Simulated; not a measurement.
The numbers below are computed, except where a source is named.
Cl+, configuration [Ne] 3s2 3p4. Code: a radial shooting solver on a logarithmic mesh with Libxc functionals. Model: non-relativistic Kohn-Sham, r2SCAN, spin-polarised, spherical densities, point nucleus; open shells are filled with parallel spins first; meta-GGA in the generalised Kohn-Sham scheme.

Unscreened Slater integrals over Kohn-Sham orbitals (cm^-1). They are taken over the spin-up orbitals.

| integral | value |
|---|---|
| F0(3p,3p) | 117650 |
| F2(3p,3p) | 59522 |
| F0(3p,3s) | 124370 |
| G1(3p,3s) | 82707 |
| F0(3p,2p) | 160160 |
| F2(3p,2p) | 26808 |
| G0(3p,2p) | 10560 |
| G2(3p,2p) | 10550 |
| F0(3s,3s) | 132380 |
| F0(3s,2p) | 175880 |
| G1(3s,2p) | 12742 |
| F0(2p,2p) | 494900 |
| F2(2p,2p) | 230000 |

Derived for the open shells (J is the average intra-shell exchange parameter used in DFT+U). 3p: J = F2/5 = 11900 cm^-1; in LS coupling 1D lies 6 F2/25 = 14290 cm^-1 above 3P.

The calculation behind this took 0.07 s of wall time on one thread (processor not recorded).
